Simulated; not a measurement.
Mulliken charges of CH4GaO2, SMILES `C[O][Ga][OH]` radical from r2SCAN/def2-TZVPP (PBE0-D4/def2-TZVP geometry).

| atom | x (Å) | y (Å) | z (Å) | charge (e) |
| --- | --- | --- | --- | --- |
| C1 | -0.869 | 0.656 | 0.954 | 0.035 |
| O2 | -0.107 | 0.237 | -0.147 | -0.389 |
| Ga3 | 1.002 | -1.182 | -0.241 | 0.436 |
| O4 | 1.766 | -1.385 | -1.855 | -0.428 |
| H5 | -1.701 | -0.026 | 1.163 | 0.050 |
| H6 | -0.272 | 0.758 | 1.868 | 0.048 |
| H7 | -1.291 | 1.639 | 0.721 | 0.057 |
| H8 | 1.471 | -0.699 | -2.463 | 0.192 |

Problem. By hand: the dipole of these point charges (1 e Å = 4.8032 D).

Solution. Σ q r = (-0.197, 0.002, 0.495) e Å, of length 0.533 e Å = 2.56 D.

Problem. How does the dipole of the full density compare? (An estimate is asked.)

Solution. The program gave: (-0.201, 0.120, 0.276) e Å, 1.74 D; the point charges give 1.47 times that, at 24° from its direction.

Point charges leave out the atoms' own dipoles, such as those of lone pairs, and Mulliken's split depends on the basis, so the two needn't agree.

Wall times of runs on this molecule (8 atoms): PBE0-D4/def2-TZVPP single point, 4.5 s; PBE0-D4/def2-TZVP relaxation, 32 s. They ran on 2 threads of AMD EPYC 7R13. The hosts were shared, and the program was a development build.
